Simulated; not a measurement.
A set of 12 reactions (isomerisation), with CCSD(T)/CBS values in kJ/mol:

```json
{"reaction": "`CCC(O)CC` → `CC(C)CCO`", "ΔE": "10.2"}
{"reaction": "`[SiH3]SS[SiH3]` → `[SiH3]S[SiH2]S`", "ΔE": "-104.9"}
{"reaction": "`C[O][Ti]([SH])([Cl])[Cl]` → `C[S][Ti]([OH])([Cl])[Cl]`", "ΔE": "-24.6"}
{"reaction": "`O[Si]1(O[SiH3])CO1` → `O=C(O)O[SiH2][SiH3]`", "ΔE": "220.7"}
{"reaction": "`NC(S)CC=O` → `CS/C=C(/N)O`", "ΔE": "-25.6"}
{"reaction": "`[CH3][Ge]([OH])([OH])[GeH3]` → `[OH][GeH2][CH2][GeH2][OH]`", "ΔE": "42.2"}
{"reaction": "`CC1=CC1` → `C1=CCC1`", "ΔE": "-82.7"}
{"reaction": "`NC#CO` → `OC1=CN1`", "ΔE": "109.8"}
{"reaction": "`CCCBN` → `BN(C)CC`", "ΔE": "80.9"}
{"reaction": "`[SeH]C1BO1` → `BC(O)=[Se]`", "ΔE": "34.3"}
{"reaction": "`C1=C[SiH2]C1` → `C=C1C[SiH2]1`", "ΔE": "96.6"}
{"reaction": "`O[Si](O)(F)[SiH2]F` → `O[Si@H](F)[Si@H](O)F`", "ΔE": "17.5"}
```

Computed with an electronic-structure code on PBE0-D4/def2-TZVP structures; ΔE is electronic, products minus reactants. CBS: MP2 limit from def2 TZ/QZ plus the TZ coupled-cluster correction, frozen cores. Functionals use def2-TZVPP. B3LYP here is the variant with VWN-RPA as its local correlation; programs differ in this. For Ge, Se, Ti outer-core shells are correlated without core-valence functions, which leaves a few kJ/mol of doubt a bond. Scalar relativity is left out up to krypton. Each species was taken in one conformer, which may not be the lowest. Close contacts that the SMILES don't draw, and that count in the energies: Se···B 2.31 Å in `BC(O)=[Se]`.

(1) Give the mean, mean absolute and largest difference (level minus CCSD(T)/CBS, kJ/mol) for: r2SCAN-D4, B3LYP-D4, ωB97M-V, PBE, r2SCAN, PBE0, HF/def2-TZVPP, SCS-MP2/def2-TZVPP, CCSD/def2-TZVPP, CCSD(T)/def2-TZVPP, MP2/def2-QZVPP, SCS-MP2/def2-QZVPP, HF/CBS(def2), MP2/CBS(def2). (An estimate is asked.)

The largest T1 diagnostic in the set is 0.025, for `C[S][Ti]([OH])([Cl])[Cl]` (customary mark 0.02).

CCSD(T)/CBS is a level of theory with its own doubt, and the functionals carry their triple-zeta basis error, so these figures describe this set and don't rank the functionals.

Answers

(1) The program gave:
| level | mean | mean absolute | largest |
| --- | --- | --- | --- |
| r2SCAN-D4 | -4.2 | 8.5 | -26.1 |
| B3LYP-D4 | -1.6 | 8.2 | -25.7 |
| ωB97M-V | -0.7 | 3.3 | -14.4 |
| PBE | -6.8 | 13.3 | -56.6 |
| r2SCAN | -4.1 | 8.6 | -26.0 |
| PBE0 | -4.3 | 8.5 | -41.8 |
| HF/def2-TZVPP | 5.5 | 9.8 | 32.8 |
| SCS-MP2/def2-TZVPP | 2.2 | 4.1 | 9.4 |
| CCSD/def2-TZVPP | 1.7 | 4.0 | 8.9 |
| CCSD(T)/def2-TZVPP | -0.5 | 3.0 | -12.6 |
| MP2/def2-QZVPP | 1.2 | 4.0 | 18.2 |
| SCS-MP2/def2-QZVPP | 2.7 | 4.0 | 13.6 |
| HF/CBS(def2) | 6.2 | 9.0 | 31.9 |
| MP2/CBS(def2) | 1.2 | 4.6 | 21.4 |

Wall-clock times of runs on species here (7 to 18 atoms): PBE0-D4/def2-TZVPP single point (24 runs), 1.1 to 14 s each on 2 to 4 threads, plus one NVIDIA H100 GPU for 10 of the runs; wB97M-V/def2-TZVPP single point (24 runs), 3.4 to 30 s each on 2 to 4 threads, plus one NVIDIA H100 GPU for 10 of the runs; MP2/def2-QZVPP single point (24 runs), 3.3 to 73 s each on 2 to 4 threads, plus one NVIDIA H100 GPU for 10 of the runs; PBE0-D4/def2-TZVP vibrational analysis (11 runs), 39 s to 17 min each on 2 to 4 threads. They ran on various AMD EPYC, Arm Neoverse and Intel Xeon processors (where recorded). Some hosts and some GPUs were shared with other jobs. The program was a development build.
